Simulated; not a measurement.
`[SiH3]CO[SiH3]`, relaxed with RKS PBE0-D4/def2-TZVP from a PBE-D4/def2-SVP geometry. The force threshold is 0.005 eV/Å; the program also tests the step.

The species carries charge 0 and has multiplicity 1.

Start:

```xyz
12

Si    1.036    0.580   -1.801
C     0.645   -0.059   -0.043
O    -0.765    0.022    0.158
Si   -1.478   -0.454    1.609
H     0.327   -0.266   -2.820
H     2.523    0.502   -2.033
H     0.585    2.007   -1.938
H     1.019   -1.107    0.064
H     1.206    0.550    0.707
H    -1.202   -1.910    1.892
H    -2.949   -0.224    1.442
H    -0.945    0.359    2.763
```

```json
{"step": "1", "energy (eV)": "-18961.5231", "largest force (eV/Å)": "0.808", "largest move (Å)": "0.000"}
{"step": "2", "energy (eV)": "-18961.5717", "largest force (eV/Å)": "0.505", "largest move (Å)": "0.037"}
{"step": "3", "energy (eV)": "-18961.5817", "largest force (eV/Å)": "0.068", "largest move (Å)": "0.020"}
{"step": "4", "energy (eV)": "-18961.5818", "largest force (eV/Å)": "0.062", "largest move (Å)": "0.014"}
{"step": "5", "energy (eV)": "-18961.5819", "largest force (eV/Å)": "0.008", "largest move (Å)": "0.004"}
{"step": "6", "energy (eV)": "-18961.5820", "largest force (eV/Å)": "0.003", "largest move (Å)": "0.001"}
```

End:

```xyz
12

Si    1.027    0.573   -1.781
C     0.627   -0.056   -0.044
O    -0.776    0.024    0.161
Si   -1.457   -0.447    1.584
H     0.334   -0.264   -2.793
H     2.498    0.488   -1.992
H     0.589    1.985   -1.921
H     0.982   -1.090    0.068
H     1.168    0.545    0.702
H    -1.166   -1.883    1.854
H    -2.915   -0.229    1.446
H    -0.912    0.355    2.715
```

It took 16 s on 4 threads of an Arm Neoverse V2 on a shared host, with 0.44 GiB of host memory at the peak.
